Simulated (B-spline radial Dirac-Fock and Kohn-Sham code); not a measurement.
## Pa⁵⁺ in Watson spheres of different radius

These are calculated numbers from an atomic code on a B-spline grid; the model is Dirac-Fock ΔSCF + Breit + QED. The ion, [Xe] 4f14 5d10 6s2 6p6, sits in a hollow sphere of charge Q = -5, a simple model of the Madelung potential. Inside the sphere an electron's potential energy is raised by the constant 14.40·|Q|/R eV, so binding energies fall by about that much as long as the orbitals stay inside.

```tsv
radius (Å)	14.40 |Q|/R (eV)	1s (eV)	2s (eV)	2p1/2 (eV)	2p3/2 (eV)	3s (eV)	3p1/2 (eV)	3p3/2 (eV)	3d3/2 (eV)	3d5/2 (eV)	4s (eV)	4p1/2 (eV)	4p3/2 (eV)	4d3/2 (eV)	4d5/2 (eV)	4f5/2 (eV)	4f7/2 (eV)	5s (eV)	5p1/2 (eV)	5p3/2 (eV)	5d3/2 (eV)	5d5/2 (eV)	6s (eV)	6p1/2 (eV)	6p3/2 (eV)
1.8	40.00	112617.4	21138.8	20337.7	16755.2	5397.7	5036.5	4206.1	3635.7	3468.6	1416.9	1254.3	1037.1	776.6	736.6	392.5	382.5	336.8	271.8	221.4	122.4	114.8	65.23	42.91	32.60
3	24.00	112633.3	21154.8	20353.6	16771.1	5413.6	5052.4	4222.1	3651.6	3484.5	1432.9	1270.2	1053.1	792.6	752.5	408.4	398.5	352.7	287.8	237.4	138.3	130.7	81.18	58.86	48.53
```

From the smallest to the largest radius 1s moves by +15.9 eV, while the constant potential alone would give +16.0 eV; the difference comes from charge outside the sphere and its screening.
